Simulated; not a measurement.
All-electron atom: Bk77+ in [Ar] 3d2 (the NIST ground configuration). Method: scalar-relativistic Kohn-Sham, PBE, spin-polarised, spherical densities, finite nucleus; open shells are filled with parallel spins first (spin-orbit coupling, left out, can overturn this in heavy ions); Fermi nuclear charge, rms radius 5.82 fm (estimated from 0.836 A^(1/3) + 0.57 fm); computed with a radial shooting solver on a logarithmic mesh with Libxc functionals.

Normalised radial functions P(r) = r R(r), r in bohr:

```
   r/bohr * 2p up, o 3p up, + 3p down (the largest magnitude, 4.34, reaches the edge; | marks zero, & curves that meet)
 0.001217                             &
 0.001511                             &*
 0.001875                             &*
 0.002309                             |&
 0.002865                             |&*
 0.003556                             |&*
 0.004413                             | &*
 0.005434                             | & *
 0.006744                             |  &  *
  0.00837                             |   &   *
  0.01039                             |     &   *
  0.01279                             |      &     *
  0.01587                             |        &      *
   0.0197                             |         &         *
  0.02445                             |          &           *
   0.0301                             |           &             *
  0.03736                             |         &                *
  0.04637                             |      &                  *
  0.05755                             |&                     *
  0.07142                       &     |                 *
  0.08794                &            |           *
   0.1091           &                 |      *
   0.1355          &                  |  *
   0.1681              &              |*
    0.207                   &         *
   0.2569                         &   *
   0.3188                            &*
   0.3957                             &
```

2p up: eigenvalue -27036 eV, 0 radial nodes, <r> = 0.0496 bohr, 90 % of the charge inside 0.0811 bohr. 3p up: eigenvalue -10938.1 eV, 1 radial node at r = 0.0594 bohr, <r> = 0.133 bohr, 90 % of the charge inside 0.198 bohr. 3p down: eigenvalue -10919.9 eV, 1 radial node at r = 0.0594 bohr, <r> = 0.133 bohr, 90 % of the charge inside 0.198 bohr.

Cost: the run behind this needed 0.11 s of wall time on one thread (processor not recorded).
